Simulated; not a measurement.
Input (wB97X/def2-TZVPD):

Input:
```yaml
crystal:
  periodic: [false, false, false]
  atoms:
    - {symbol: Pb, position_ang: [-0.00870056, 0.01049205, 0.68829151]}
    - {symbol: Cl, position_ang: [0.88299914, 1.00189484, -1.66475882]}
    - {symbol: Cl, position_ang: [-0.84103175, -1.05250355, -1.65523550]}
basis:
  gaussian:
    orbitals: def2-TZVPD
hamiltonian:
  xc: {name: wB97X}
total_charge: -1
magnetization: {spin_polarized: true, initial_magnetization: 1}
```

Output:

```
WARN dft: RAYON_NUM_THREADS=1 ignored (pool sized by the plan → 1); use --threads N
Functional definition: wB97X
integrals: 0.11 GiB planned
1042 factors; their error is unknown
integrals: 0.14 GiB planned
258 factors; integrals over basis functions are off by at most 4.0e-5 eV
mean field: 1.23 GiB planned
mean field evaluation 1: about -30297.8821 eV, gradient 1.1e1 eV
mean field evaluation 2: about -30298.3039 eV, gradient 9.2e0 eV
mean field evaluation 4: about -30298.6567 eV, gradient 4.1e-1 eV
mean field evaluation 8: about -30298.6889 eV, gradient 9.7e-2 eV
mean field evaluation 16: about -30298.6890 eV, gradient 2.5e-4 eV
mean field -30298.68902410 eV, -1113.4562844467 hartree, gradient 3.5e-5 eV, S^2 0.751855; 1 other end points of the search recorded, 0 dependent functions left out
reference -30298.68899674 eV, -1113.4562834412 hartree; 29, 28 occupied and 119, 120 virtual orbitals, 1042 factors
Total energy: -30298.68899674 eV, -1113.4562834412 hartree
```
